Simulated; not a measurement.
All-electron atom: Rn19+ in [Kr] 4d10 4f14 5s2 5p5. All-electron calculation, non-relativistic Kohn-Sham, LB94 model potential, spin-polarised, spherical densities, point nucleus; open shells are filled with parallel spins first (spin-orbit coupling, left out, can overturn this in heavy ions); relativity is left out, which matters for an element this heavy. Program: a radial shooting solver on a logarithmic mesh with Libxc functionals.

Unscreened Slater integrals over Kohn-Sham orbitals (eV). They are taken over the spin-up orbitals.

integral    value
F0(5p,5p)  29.662
F2(5p,5p)  16.097
F0(5p,5s)  30.138
G1(5p,5s)  20.972
F0(5p,4f)  36.509
F2(5p,4f)  11.422
G2(5p,4f)  3.4588
G4(5p,4f)  3.2272
F0(5s,5s)  30.648
F0(5s,4f)  37.460
G3(5s,4f)  3.5934
F0(4f,4f)  63.247
F2(4f,4f)  32.511
F4(4f,4f)  20.962
F6(4f,4f)  15.253

Derived for the open shells (J is the average intra-shell exchange parameter used in DFT+U). 5p: J = F2/5 = 3.219 eV.

Time and hardware: the run behind this needed 0.33 s of wall time on one thread (processor not recorded).
